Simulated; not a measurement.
The numbers below are computed, except where a source is named.
Minus the highest occupied eigenvalue as an estimate of the ionisation energy, Bk80+ to Bk96+. The LB94 potential has the -1/r tail that LDA and GGA lack but no energy functional. Code: a radial shooting solver on a logarithmic mesh with Libxc functionals. Model: non-relativistic Kohn-Sham, LB94 model potential, spin-polarised, spherical densities, point nucleus; open shells are filled with parallel spins first (spin-orbit coupling, left out, can overturn this in heavy ions); relativity is left out, which matters for an element this heavy.

species  configuration     HOMO  -e(HOMO) (eV)  <r> (bohr)  IE, NIST (eV)    kind
Bk80+     [Ne] 3s2 3p5  3p down        10852.1       0.142          11190  theory
Bk81+     [Ne] 3s2 3p4  3p down        11013.8       0.141          11380  theory
Bk82+     [Ne] 3s2 3p3    3p up        11202.6       0.141          11550  theory
Bk83+     [Ne] 3s2 3p2    3p up        11366.8       0.140          13090  theory
Bk84+     [Ne] 3s2 3p1    3p up        11531.0       0.140          13300  theory
Bk85+         [Ne] 3s2       3s        11867.0       0.148          13720  theory
Bk86+         [Ne] 3s1    3s up        12030.3       0.148          13910  theory
Bk87+             [Ne]       2p          27720      0.0540          28380  theory
Bk88+     [He] 2s2 2p5  2p down          28143      0.0537          28800  theory
Bk89+     [He] 2s2 2p4  2p down          28561      0.0535          29300  theory
Bk90+     [He] 2s2 2p3    2p up          29087      0.0532          29800  theory
Bk91+     [He] 2s2 2p2    2p up          29518      0.0530          35500  theory
Bk92+     [He] 2s2 2p1    2p up          29945      0.0528          36200  theory
Bk93+         [He] 2s2       2s          30550      0.0628          37000  theory
Bk94+         [He] 2s1    2s up          30939      0.0627          37458  theory
Bk95+             [He]       1s         126144      0.0155         146917  theory
Bk96+              1s1    1s up         127785      0.0155         149398  theory

Reference values: NIST Atomic Spectra Database (exp. = measured, semi-emp. = semi-empirical, theory = theoretical value adopted there). Relativity is left out here, which matters for elements this heavy. Open shells are spherical and high-spin; term and fine-structure splittings are not resolved. For the highly charged ions the gap to NIST does not measure LB94 alone. Relativity, which these runs lack, binds the s electron of Bk96+ more strongly by about 22000 eV (Dirac minus Schroedinger energy of a one-electron ion with the same level; inner penetration adds to it), while NIST minus -e(HOMO) is 21613 eV. Steps in the NIST column where removal passes from j = l + 1/2 to j = l - 1/2 have no counterpart in these runs.

Cost: 17 timed runs behind this took 0.04 to 0.13 s of wall time each (median 0.08 s), on one thread (processor not recorded).
